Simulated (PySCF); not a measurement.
PySCF was given this input:
```python
from pyscf import gto, scf, dft

mol = gto.Mole()
mol.atom = '''
    C     2.42925305    0.25215257   -0.28320844
    C     1.19771399   -0.11159954    0.45470576
    O     0.02113498   -0.00237585   -0.24192654
    C    -1.15676107   -0.21861340    0.49688265
    C    -2.35106631    0.00885784   -0.41613902
    H     2.30742479    0.00140051   -1.33406557
    H     2.65549635    1.32458697   -0.21792943
    H     3.28361976   -0.28815369    0.12189991
    H     1.14846418   -0.02130956    1.53031517
    H    -1.19215096    0.47041816    1.35493280
    H    -1.16646059   -1.24685935    0.88998458
    H    -3.27395169   -0.15673431    0.13234980
    H    -2.30764332   -0.67573691   -1.25872496
    H    -2.33871651    1.02660997   -0.79679563
'''
mol.basis = 'sto-3g'
mol.spin = 1
mol.verbose = 4
mol.build()

mf = dft.UKS(mol)
mf.xc = 'revpbe'
mf.kernel()
```

Task: What does this run give for the HOMO energy, number of basis functions, Mulliken (on the basis functions themselves) charges in atom order, <S^2>, dipole moment, total energy?

Result: 
```yaml
HOMO energy: -0.01 eV
number_of_basis_functions: 34
Mulliken (on the basis functions themselves) charges in atom order: C1 -0.25, C2 -0.03, O3 -0.16, C4 -0.04, C5 -0.24, H6 0.09, H7 0.07, H8 0.08, H9 0.05, H10 0.08, H11 0.08, H12 0.09, H13 0.09, H14 0.09
"<S^2>": 0.752
dipole_moment: 1.17 D
total_energy: -230.0128 Eh
```

These values belong to the state on which the SCF converged, which isn't shown to be the lowest.
